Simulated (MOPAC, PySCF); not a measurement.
C9H7BF2N2 with the pieces (SMILES) F[B-]1(F)n2cccc2C=C2C=CC=[N+]21, neutral singlet in the gas phase. 

Cartesian coordinates (Å):
```xyz
21

F     -0.1644     2.5699    -0.1321
B     -0.0951     1.3427    -0.7501
F     -0.1210     1.4607    -2.1205
N     -1.2817     0.4371    -0.2707
C     -2.5797     0.6905    -0.4378
C     -3.3576    -0.3464     0.1216
C     -2.4663    -1.2677     0.6508
C     -1.1625    -0.7682     0.4003
C      0.0908    -1.2833     0.7128
C      1.2604    -0.6149     0.3675
C      2.6231    -0.9458     0.5820
C      3.3766     0.0796     0.0305
C      2.4594     1.0093    -0.5059
N      1.2086     0.5946    -0.3043
H     -2.9078     1.5962    -0.9469
H     -4.4444    -0.3946     0.1263
H     -2.6955    -2.2003     1.1636
H      0.1582    -2.2356     1.2424
H      2.9817    -1.8412     1.0867
H      4.4605     0.1688     0.0058
H      2.6570     1.9483    -1.0221
```
Charge 0, spin multiplicity 1.

All levels are single points at this geometry (PBE0-D3(BJ)/def2-SVP); Pople sets use spherical d functions. Orbital energies aren't observables, and empty levels follow the basis.

| level | HOMO (eV) | LUMO (eV) | gap (eV) | dipole (D) | vertical IE, Delta-SCF (eV) |
|---|---|---|---|---|---|
| CAM-B3LYP-D3(BJ)/def2-SVP in PySCF | -7.42 | -2.10 | 5.32 | 4.24 | 7.94 |
| PBE-D3(BJ)/def2-SVP in PySCF | -5.68 | -3.63 | 2.04 | 3.81 | 8.05 |
| PBE0-D3(BJ)/def2-SVP in PySCF | -6.48 | -3.06 | 3.42 | 4.11 | 8.03 |
| B3LYP/6-31G* in PySCF | -5.97 | -2.83 | 3.14 | 3.94 | 7.73 |
| PBE/6-31G* in PySCF | -5.39 | -3.35 | 2.05 | 3.66 | 7.79 |
| HF/6-31G* in PySCF | -7.56 | 0.33 | 7.89 | 4.63 | – |
| AM1 in MOPAC | -8.69 | -1.94 | 6.75 | 3.77 | – |
| PM3 in MOPAC | -9.07 | -2.20 | 6.87 | 4.11 | – |
| PM6 in MOPAC | -8.97 | -2.12 | 6.86 | 4.21 | – |
